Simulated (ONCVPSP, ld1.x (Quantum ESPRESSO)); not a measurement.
## Hardness and transferability of assorted potentials

Generated with ld1.x 7.5 (TM, RRKJ, ultrasoft, PAW), atompaw 4.2 or ONCVPSP 4.0.1. The cutoff is in Ry: for ld1.x and atompaw files where the sum of valence levels is converged to 10 mRy in a Bessel basis, for ONCV files where the hardest occupied wave has 1 mHa per electron of residual kinetic energy. The error is the largest all-electron minus pseudo excitation energy over each file’s own four to seven test configurations (ionisations up to +4, promotions, holes and added fractions of an electron), all of which were solved. The labels leave out finer settings (local radius, basis sizes, second energies), which also bear on the numbers. Spin-polarised tests are not counted. The rows are a selection from randomly drawn settings: files with unsolved tests, undetermined cutoffs or missed reference levels are left out.

A true bound ghost makes a file unfit for plane-wave use even where its test errors are small: the radial tests pick states by their node count and pass the ghost by.

```tsv
element	potential	cutoff (Ry)	largest error (meV)	bound ghosts
Li	PAW, LDA (PZ), scalar-relativistic, rc 2.95/4.25 (sp), local smoothed, core correction yes, reference 2s1 2p0	6	-2.0	none
Co	ONCV, LDA (Perdew-Wang 92), scalar-relativistic, rc 1.25/1.20/1.75 (spd), local smoothed, core correction yes, reference 3s2 3p6 3d7 4s1, qcut 10.8/10.2/7.7, projectors 2/1/2	75	+146	none
As	TM, PBE, scalar-relativistic, rc 1.75/1.90/1.85 (spd), local s, core correction yes, reference 4s2 4p2.5	35	-322	d
Cd	ONCV, PBE, fully relativistic, rc 1.65/1.70/1.05 (spd), local smoothed, core correction yes, reference 4s2 4p6 4d10 5s1 5p1, qcut 7.6/9/10.2, projectors 2/2/2	78	-48	none
Pa	ONCV, PBE, fully relativistic, rc 2.85/2.65/3.05/1.30 (spdf), local smoothed, core correction yes, reference 5f1.5 6s2 6p6 6d1.5 7s2, qcut 3.7/6.1/3.3/8.7, projectors 2/3/3/1	188	+14	s, p3/2, d5/2, d3/2, p1/2
```

Task: Fill in the row for Au: ONCV, PBEsol, scalar-relativistic, rc 1.60/1.60/1.80 (spd), local smoothed, core correction yes, reference 5s2 5p6 5d10, qcut 8.9/10.8/8.6, projectors 3/2/2.

Result: cutoff 68 Ry, largest error -16 meV, bound ghosts: none.

Task: Fill in the row for N: ONCV, PBEsol, scalar-relativistic, rc 1.15/2.00/2.15 (spd), local smoothed, core correction yes, reference 2s2 2p3, qcut 6.4/7.4/5.1, projectors 2/1/2.

Result: cutoff 40 Ry, largest error +1529 meV, bound ghosts: none.

Task: Fill in the row for Mn: ONCV, PBE, scalar-relativistic, rc 1.70/1.00/1.45 (spd), local smoothed, core correction yes, reference 3s2 3p6 3d5 4s2, qcut 7.7/9.3/11.7, projectors 2/2/2.

Result: cutoff 96 Ry, largest error +8.4 meV, bound ghosts: none.

Time and hardware: 8 timed runs behind this needed 2 to 8.8 s of wall time each (median 2.9 s), on one thread (processor not recorded).
